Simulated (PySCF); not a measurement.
Computed shifts of a molecule C₂H₅FO₂Si, PySCF with PBE/pcSseg-1, GIAO, gas phase, atoms alike by connectivity averaged where their shifts nearly agree, in ppm (number of nuclei): ¹⁹F: -51.6 (1). ¹³C: 146.9 (1), 109.9 (1). ²⁹Si: -79.5 (1). ¹H: 6.64 (2), 4.27 (3). References: ¹⁹F against CFCl3 (σ = 133.6 ppm); ¹³C against TMS (σ = 182.0 ppm); ²⁹Si against TMS (σ = 335.4 ppm); ¹⁷O against H2O (σ = 334.3 ppm); ¹H against TMS (σ = 31.49 ppm), references at their B3LYP-D3(BJ)/def2-TZVP geometries, non-relativistic. Geometry optimised at PBE0-D3(BJ)/def2-SVP. Other conformers were not sampled.

Question: Identify the compound among the candidates.
A. C=CO[Si@H](O)F
B. FC1([SiH3])OCO1
C. O[Si@@]1(F)CCO1
D. O=C(O)[SiH2]CF

Answer: B, FC1([SiH3])OCO1
